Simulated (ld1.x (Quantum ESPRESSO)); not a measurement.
# PBE ultrasoft dataset for gold (Au), scalar-relativistic all-electron reference.

Au, ultrasoft, made with ld1.x (Quantum ESPRESSO) 7.5 (PBE, scalar-relativistic). Core [Xe], reference 4f14 5d10 6s1 6p0. Waves: 6s (bound): rcut 1.85, rcutus 2.50 bohr; 6s channel at 0.55 Ry: rcut 1.85, rcutus 2.50 bohr; 6p (bound, empty): rcut 2.85, rcutus 4.00 bohr; 6p channel at 0.25 Ry: rcut 2.85, rcutus 4.00 bohr; 5d (bound): rcut 1.40, rcutus 1.50 bohr; 5d channel at 3 Ry: rcut 1.40, rcutus 1.50 bohr; 4f (bound): rcut 0.65, rcutus 0.80 bohr; 4f channel at -1.8 Ry: rcut 0.65, rcutus 0.80 bohr. Local part: all-electron potential smoothed inside 2.50 bohr (lloc = -2). Core correction: none. Augmentation charge: PSQ, inside the norm-conserving radii.

All-electron outer shells of the reference configuration (PBE, scalar-relativistic, ld1.x):

| shell | level (eV) | outermost node (bohr) | outermost maximum (bohr) |
| --- | --- | --- | --- |
| 5s | -108.37 | 0.48 | 0.84 |
| 4f | -81.12 | – | 0.37 |
| 5p | -59.78 | 0.52 | 0.96 |
| 5d | -6.88 | 0.56 | 1.21 |
| 6s | -5.76 | 1.11 | 2.32 |
| 6p | -0.77 | 1.32 | 3.64 |

**Question.** Does this generation succeed?

**Answer.** No. ld1.x (Quantum ESPRESSO) 7.5 stopped with "find_q: too many iterations": no Bessel wave vectors were found that match the logarithmic derivative at the chosen radius.

The calculation behind this lasted 0.24 s of wall time on one thread (processor not recorded).
